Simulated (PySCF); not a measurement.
Isomers of C8H12, one GFN2-xTB conformer each. Single-point energies are computed at PBE0/pcSseg-1 (PySCF, gas phase, no added dispersion term), electronic only.

```csv
SMILES,GFN2-xTB relative energy (kcal/mol)
C=CCCC(=C)C=C,30.1
C=C1C=C1C(C)(C)C,43.9
C=C[C@H](C)CC#CC,28.7
C=C[C@@H]1CC=CCC1,0.0
C=C/C=C\C(=C)CC,26.4
C=CC(=C=CC)CC,30.3
```

Conformers: `[CH2:1]=[CH:2][CH2:3][CH2:4][C:5](=[CH2:6])[CH:7]=[CH2:8]` with C1–C2–C3–C4 -118°, C2–C3–C4–C5 -179°, C3–C4–C5–C6 100°, C4–C5–C7–C8 -2°; `[CH2:1]=[CH:2][C@H:3]([CH3:4])[CH2:5][C:6]#[C:7][CH3:8]` with C1–C2–C3–C4 -121°, C2–C3–C5–C6 -172°; `[CH2:1]=[CH:2][C@@H:3]1[CH2:4][CH:5]=[CH:6][CH2:7][CH2:8]1` with C1–C2–C3–C4 -118°, C2–C3–C4–C5 -168°, C3–C4–C5–C6 15°, C5–C6–C7–C8 17°, C6–C7–C8–C3 -48°; `[CH2:1]=[CH:2]/[CH:3]=[CH:4]\[C:5](=[CH2:6])[CH2:7][CH3:8]` with C1–C2–C3–C4 179°, C3–C4–C5–C6 179°, C4–C5–C7–C8 -77°; `[CH2:1]=[CH:2][C:3](=[C:4]=[CH:5][CH3:6])[CH2:7][CH3:8]` with C1–C2–C3–C4 178°, C2–C3–C7–C8 -80°.

**Question.** What does PBE0/pcSseg-1 give for the same structures?

**Answer.** 
| SMILES | PBE0/pcSseg-1 E (Eh) | PBE0/pcSseg-1 (kcal/mol) | GFN2-xTB (kcal/mol) | point group |
| --- | --- | --- | --- | --- |
| C=C[C@@H]1CC=CCC1 | -311.61632 | 0.0 | 0.0 | C1 |
| C=C/C=C\C(=C)CC | -311.58786 | 17.9 | 26.4 | C1 |
| C=CCCC(=C)C=C | -311.58128 | 22.0 | 30.1 | C1 |
| C=CC(=C=CC)CC | -311.57355 | 26.8 | 30.3 | C1 |
| C=C[C@H](C)CC#CC | -311.56623 | 31.4 | 28.7 | C1 |
| C=C1C=C1C(C)(C)C | -311.54523 | 44.6 | 43.9 | Cs |

Both levels put the same isomer lowest; measured from each level's own lowest isomer, the values differ by up to 8.5 kcal/mol (C=C/C=C\C(=C)CC: 26.4 against 17.9). As drawn, the highest has a three-membered ring and a quaternary carbon, which the lowest lacks.

**Question.** Which frontier levels, dipoles and rotational constants go with these structures?

**Answer.** 
```csv
SMILES,"HOMO (eV, PBE0/pcSseg-1)",LUMO (eV),dipole (D),"A, B, C (MHz)"
C=C[C@@H]1CC=CCC1,-7.00,0.50,0.22,"4309, 1403, 1152"
C=C/C=C\C(=C)CC,-6.19,-1.34,0.36,"3312, 1280, 986.0"
C=CCCC(=C)C=C,-6.74,-0.81,0.17,"3428, 1142, 904.5"
C=CC(=C=CC)CC,-6.46,-0.53,0.69,"2968, 1191, 957.7"
C=C[C@H](C)CC#CC,-7.08,0.41,0.46,"5124, 826.5, 776.7"
C=C1C=C1C(C)(C)C,-5.81,-0.07,2.40,"3351, 1424, 1278"
```

Cost: 6 timed runs behind this (PBE0/pcSseg-1 NMR shielding; inputs of 20 atoms) took 24 to 55 s of wall time each (median 33 s), on one thread of Arm Neoverse N1 or Arm Neoverse V1 (where recorded). Some hosts were shared with other jobs.
